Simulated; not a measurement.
Reactions of ClH₂MgN (`[NH2][Mg][Cl]`).

Calculated with an electronic-structure code (gas phase, PBE0-D4/def2-TZVP geometries, no zero-point term in ΔE). CCSD(T)/CBS is the MP2 limit (def2-TZVPP, def2-QZVPP) plus CCSD(T) − MP2 in def2-TZVPP, frozen cores. This one scheme is used for every species. Functionals use def2-TZVPP. For Mg outer-core shells are correlated without core-valence functions, which leaves a few kJ/mol of doubt a bond. One conformer a species, not always the lowest.

```json
{"reaction": "`[NH2][Mg][Cl]` + H₂O → `[NH2][Mg][OH]` + HCl", "B97M-V (kJ/mol)": "90", "LDA (SPW92) (kJ/mol)": "80", "CCSD(T)/CBS(def2) (kJ/mol)": "85"}
{"reaction": "`[NH2][Mg][Cl]` + NH₃ → `[NH2][Mg][NH2]` + HCl", "B97M-V (kJ/mol)": "154", "LDA (SPW92) (kJ/mol)": "137", "CCSD(T)/CBS(def2) (kJ/mol)": "146"}
{"reaction": "`[NH2][Mg][Cl]` + H₂ → `[MgH][Cl]` + NH₃", "B97M-V (kJ/mol)": "8", "LDA (SPW92) (kJ/mol)": "26", "CCSD(T)/CBS(def2) (kJ/mol)": "38"}
{"reaction": "`[NH2][Mg][Cl]` + H₂ → `[NH2][MgH]` + HCl", "B97M-V (kJ/mol)": "162", "LDA (SPW92) (kJ/mol)": "165", "CCSD(T)/CBS(def2) (kJ/mol)": "185"}
{"reaction": "`[NH2][Mg][Cl]` + CH₃OH → `C[O][Mg][Cl]` + NH₃", "B97M-V (kJ/mol)": "-62", "LDA (SPW92) (kJ/mol)": "-56", "CCSD(T)/CBS(def2) (kJ/mol)": "-62"}
```

Largest T1 diagnostic: 0.010, for `[NH2][Mg][OH]`.

Wall-clock times of runs on species here (2 to 7 atoms): PBE0-D4/def2-TZVPP single point (11 runs), 0.05 to 1.4 s each; PBE0-D4/def2-TZVP vibrational analysis (11 runs), 0.15 to 43 s each. They ran on 2 to 4 threads of AMD EPYC 7R13 or Intel Xeon 6975P-C (where recorded). Some hosts were shared, and the program was a development build.
